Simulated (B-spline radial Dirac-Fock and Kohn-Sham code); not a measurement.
Calculated with a B-spline atomic structure program, using a relativistic central-field model (Hartree-Slater potential of the initial state, Latter tail, multipole expansion of the photon field, Dirac-Fock thresholds). Kinetic energies are from the vacuum level. Open shells are spread statistically over j, without multiplet splitting. Without correlation, outer binding energies are uncertain by a few eV, most for open f shells.

Question: A free atom or ion in its tabulated ground configuration is ionised with 668 eV photons and gives these photoelectron lines. Identify it and assign the lines.

```
kinetic energy (eV)  relative cross section
              90.51                    14.0
              188.6                    18.5
              208.6                    39.9
              381.5                    67.9
              385.2                   100.0
              564.7                     3.3
              595.6                     3.4
              598.6                     7.0
              640.7                     2.4
              641.0                     3.6
```

Answer: Tc²⁺, [Kr] 4d5. Binding energies are hν less the kinetic energy: 3s 577.5 eV, 3p1/2 479.4 eV, 3p3/2 459.4 eV, 3d3/2 286.5 eV, 3d5/2 282.8 eV, 4s 103.3 eV, 4p1/2 72.36 eV, 4p3/2 69.42 eV, 4d3/2 27.27 eV, 4d5/2 26.97 eV.

Question: A free atom or ion in its tabulated ground configuration is ionised with Al Kα (taken as 1486.9 eV) photons and gives these photoelectron lines. Identify it and assign the lines.

| kinetic energy (eV) | relative cross section |
| --- | --- |
| 502.9 | 15.0 |
| 635.9 | 15.6 |
| 764.6 | 48.7 |
| 980.8 | 67.6 |
| 1004.8 | 99.7 |
| 1281.1 | 4.2 |
| 1287.7 | 78.5 |
| 1292.9 | 100.0 |
| 1329.1 | 4.0 |
| 1353.6 | 10.4 |
| 1423.2 | 9.1 |
| 1426.2 | 13.0 |
| 1444.3 | 0.72 |

Answer: Bi³⁺, [Xe] 4f14 5d10 6s2. Binding energies are hν less the kinetic energy: 4s 984.0 eV, 4p1/2 851.0 eV, 4p3/2 722.3 eV, 4d3/2 506.1 eV, 4d5/2 482.1 eV, 5s 205.8 eV, 4f5/2 199.2 eV, 4f7/2 194.0 eV, 5p1/2 157.8 eV, 5p3/2 133.3 eV, 5d3/2 63.68 eV, 5d5/2 60.68 eV, 6s 42.56 eV.

Question: A free atom or ion in its tabulated ground configuration is ionised with Cr Kα (5414.7 eV) photons and gives these photoelectron lines. Identify it and assign the lines.

```
kinetic energy (eV)  relative cross section
              550.5                    48.9
             1170.2                    74.6
             1385.2                   100.0
             3705.7                     4.5
             3888.3                     5.8
             4183.8                    13.6
             4472.9                    13.7
             4526.4                    18.3
             4908.9                     5.7
             4922.9                     6.9
             5007.7                     1.3
             5082.6                     1.6
             5154.8                     3.4
             5267.0                     2.7
             5277.9                     3.6
             5364.0                    0.27
             5375.9                    0.52
             5393.8                    0.35
             5395.2                    0.41
```

Answer: Cm²⁺, [Rn] 5f8. Binding energies are hν less the kinetic energy: 3p3/2 4864.2 eV, 3d3/2 4244.5 eV, 3d5/2 4029.5 eV, 4s 1709.0 eV, 4p1/2 1526.4 eV, 4p3/2 1230.9 eV, 4d3/2 941.8 eV, 4d5/2 888.3 eV, 4f5/2 505.8 eV, 4f7/2 491.8 eV, 5s 407.0 eV, 5p1/2 332.1 eV, 5p3/2 259.9 eV, 5d3/2 147.7 eV, 5d5/2 136.8 eV, 6p1/2 50.75 eV, 6p3/2 38.80 eV, 5f5/2 20.87 eV, 5f7/2 19.53 eV.

Question: A free atom or ion in its tabulated ground configuration is ionised with 1260 eV photons and gives these photoelectron lines. Identify it and assign the lines.

| kinetic energy (eV) | relative cross section |
| --- | --- |
| 383.8 | 76.9 |
| 410.5 | 100.0 |
| 577.8 | 1.2 |
| 678.2 | 0.78 |
| 830.0 | 5.1 |
| 977.6 | 5.3 |
| 1000.0 | 8.5 |
| 1143.9 | 0.20 |
| 1172.0 | 8.8 |
| 1173.7 | 0.97 |
| 1176.0 | 11.3 |
| 1212.0 | 0.20 |
| 1213.9 | 0.30 |

Answer: Bh⁴⁺, [Rn] 5f14 6d3. Binding energies are hν less the kinetic energy: 4f5/2 876.2 eV, 4f7/2 849.5 eV, 5s 682.2 eV, 5p1/2 581.8 eV, 5p3/2 430.0 eV, 5d3/2 282.4 eV, 5d5/2 260.0 eV, 6p1/2 116.1 eV, 5f5/2 87.98 eV, 6p3/2 86.34 eV, 5f7/2 83.98 eV, 6d3/2 48.01 eV, 6d5/2 46.06 eV.

Question: A free atom or ion in its tabulated ground configuration is ionised with Mg Kα (1253.6 eV) photons and gives these photoelectron lines. Identify it and assign the lines.

| kinetic energy (eV) | relative cross section |
| --- | --- |
| 4.92 | 49.8 |
| 32.02 | 100.0 |
| 994.1 | 4.9 |
| 1048.2 | 5.2 |
| 1052.0 | 10.0 |
| 1140.3 | 2.2 |
| 1140.9 | 3.3 |

Answer: Ga⁵⁺, [Ar] 3d8. Binding energies are hν less the kinetic energy: 2p1/2 1248.7 eV, 2p3/2 1221.6 eV, 3s 259.5 eV, 3p1/2 205.4 eV, 3p3/2 201.6 eV, 3d3/2 113.3 eV, 3d5/2 112.7 eV.

Timing: of two of the runs behind this, the shorter took 4.5 s of wall time and the longer 10 s, on one thread of Arm Neoverse V2. The hosts were shared with other jobs.
